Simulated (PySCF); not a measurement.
Geometry (Å), atoms numbered from 1 in this order:
```xyz
17

C     2.3191   -1.1228    0.0569
O     1.0087   -1.0376   -0.4796
P     0.0016    0.0039    0.1858
O     0.0610    0.1005    1.6471
O    -1.4054   -0.4358   -0.4216
C    -2.1290   -1.4502    0.2562
O     0.3163    1.3502   -0.6086
C    -0.2000    2.5605   -0.0785
H     2.9644   -0.3755   -0.4070
H     2.2956   -0.9617    1.1362
H     2.6894   -2.1232   -0.1664
H    -1.8053   -2.4349   -0.0842
H    -3.1821   -1.3029    0.0172
H    -1.9717   -1.3694    1.3333
H    -0.2014    2.5224    1.0123
H     0.4491    3.3637   -0.4264
H    -1.2173    2.7250   -0.4364
```

PySCF calculation with GIAO PBE0/pcSseg-1 shieldings and geometry from GFN2-xTB; isolated molecule, non-relativistic Hamiltonian, equivalent nuclei averaged, one computed conformer.

Chemical shifts δ = σref − σ; 13C (σref 186.93) and 1H (σref 31.72) vs TMS; H2O for 17O (σref 336.08); 31P (σref 318.38) against H3PO4, all at this level.

```csv
atoms,nucleus,count,δ (ppm)
C1/C6/C8,13C,3,54.4
O4,17O,1,?
O2/O5/O7,17O,3,?
H9/H10/H11/H12/H13/H14/H15/H16/H17,1H,9,3.93
P3,31P,1,7.4
```

**Question.** Fill in the missing shifts.

**Answer.** 
- O4: 120.9 ppm, P=O oxygen
- O2/O5/O7: 74.6 ppm, oxygen bonded to C, P

Shifts are as computed. Against solution values, carbons near 30 ppm lie about +3 ppm off and those near 130 ppm about +5 ppm. Of 1211 compounds with measured shifts, 218 miss one by over three times the rms of a fit or turn the order of signals round; such compounds aren't used in these exercises. Experimental scales use liquid or dissolved standards, which lie at an offset from isolated H2O (liquid H2O: subtract about 36 ppm) and H3PO4.

Time and hardware: the PBE0/pcSseg-1 NMR shielding run behind this (17 atoms in its input) took 46 s on one thread (processor not recorded).
